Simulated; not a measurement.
The arsenic ion As3+, configuration [Ne] 3s2 3p5.75 3d10 4s2 4p0.25 (fractional occupations, a model configuration). Calculated with a radial shooting solver on a logarithmic mesh with Libxc functionals: scalar-relativistic Kohn-Sham, r2SCAN, spin-polarised, spherical densities, finite nucleus; open shells are filled with parallel spins first; meta-GGA in the generalised Kohn-Sham scheme; Fermi nuclear charge, rms radius 4.0968 fm.

Unscreened Slater integrals over Kohn-Sham orbitals (eV). They are taken over the spin-up orbitals.

\begin{tabular}{lr}
integral & value \\ \hline
F0(4p,4p) & 12.430 \\
F2(4p,4p) & 6.6528 \\
F0(4p,4s) & 13.184 \\
G1(4p,4s) & 8.9255 \\
F0(4p,3d) & 15.944 \\
F2(4p,3d) & 3.5332 \\
G1(4p,3d) & 1.2782 \\
G3(4p,3d) & 1.1544 \\
F0(4p,3p) & 16.057 \\
F2(4p,3p) & 3.2540 \\
G0(4p,3p) & 0.82448 \\
G2(4p,3p) & 0.95524 \\
F0(4s,4s) & 14.136 \\
F0(4s,3d) & 17.860 \\
G2(4s,3d) & 1.7053 \\
F0(4s,3p) & 18.012 \\
G1(4s,3p) & 1.2289 \\
F0(3d,3d) & 37.714 \\
F2(3d,3d) & 17.860 \\
F4(3d,3d) & 11.196 \\
F0(3d,3p) & 38.678 \\
F2(3d,3p) & 18.512 \\
G1(3d,3p) & 22.565 \\
G3(3d,3p) & 13.900 \\
F0(3p,3p) & 40.029 \\
F2(3p,3p) & 20.071 \\
\end{tabular}

Derived for the open shells (J is the average intra-shell exchange parameter used in DFT+U). 3p: J = F2/5 = 4.014 eV. 4p: J = F2/5 = 1.331 eV.

The run behind this needed 0.16 s of wall time on one thread (processor not recorded).
